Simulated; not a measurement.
Born–Oppenheimer molecular dynamics of C$_{2}$H$_{8}$N$_{2}$Si (13 atoms, charge 0, multiplicity 1). It starts at the highest image of a converged band. Of that band: Neighbouring images differ by up to 2.1 eV, so the band resolves the path poorly. A vibrational analysis at the climbing image gives one clearly imaginary mode, 1496i cm⁻¹: a first-order saddle point.

Method: RKS PBE-D4/def2-mTZVP.

```
ensemble                      : NVE (velocity Verlet)
time step                     : 0.5 fs
steps asked                   : 200
starting velocities drawn for : 300 K
seed                          : 5173
```

First frame:

```xyz
13
Properties=species:S:1:pos:R:3
N -1.823 -0.725 1.379
C -0.684 0.024 1.145
C 0.418 -0.779 0.609
Si 0.525 -0.152 -1.207
N 1.035 1.505 -1.147
H -2.586 -0.058 1.608
H -1.170 -0.218 2.341
H 0.267 -1.877 0.613
H 1.393 -0.488 1.026
H 1.581 -0.928 -1.931
H -0.794 -0.451 -1.864
H 1.364 1.968 -1.992
H 0.496 2.145 -0.564
```

Question: How far do the bonds stretch over the last three quarters of this one trajectory? (Pairs bonded in most of those frames.)

Answer: 
```tsv
bond	mean (Å)	spread (Å)	shortest	longest
N1–C2	1.323	0.092	1.16	1.47
N1–H6	1.059	0.040	1.00	1.20
C2–C3	1.498	0.039	1.42	1.59
C2–H7	1.200	0.131	0.97	1.54
C3–Si4	1.918	0.038	1.86	1.99
C3–H8	1.110	0.015	1.08	1.14
C3–H9	1.106	0.024	1.07	1.15
Si4–N5	1.741	0.034	1.70	1.81
Si4–H10	1.502	0.024	1.46	1.54
Si4–H11	1.502	0.019	1.47	1.53
N5–H12	1.018	0.017	0.99	1.05
N5–H13	1.017	0.007	1.00	1.03
```

Mean temperature of the second half: 1414 K. The conserved energy stayed within 0.74 meV per atom of its start (net change -0.14 meV per atom), so the integration is sound. The system heated up, since it started high on the potential surface and ran downhill. A run of 0.1 ps of so small a system gives no equilibrium averages. The orbitals stay closed-shell, which can raise the energy where a bond breaks towards radicals; this wasn't checked here.

Time of the run: 5.3 min on 2 threads of Intel(R) Xeon(R) Platinum 8488C (Sapphire Rapids), on a shared host, peak memory 0.18 GiB.
